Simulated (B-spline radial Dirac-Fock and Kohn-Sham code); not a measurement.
These are calculated numbers from a B-spline atomic structure program; the model is Dirac-Fock ΔSCF + Breit + QED. Free atoms and ions in their tabulated ground configurations, energies from the vacuum level.

Task: Order these levels by binding energy, lowest first.
A. Ce⁴⁺ 2s
B. No⁷⁺ 3d3/2
C. Bk⁴⁺ 3p1/2
D. Nd³⁺ 2p1/2
E. Tc⁶⁺ 2p3/2
F. Xe²⁺ 2s

Result: E (2783.3 eV), B (5159.4 eV), F (5482.1 eV), C (6202.7 eV), A (6613.1 eV), D (6761.3 eV).
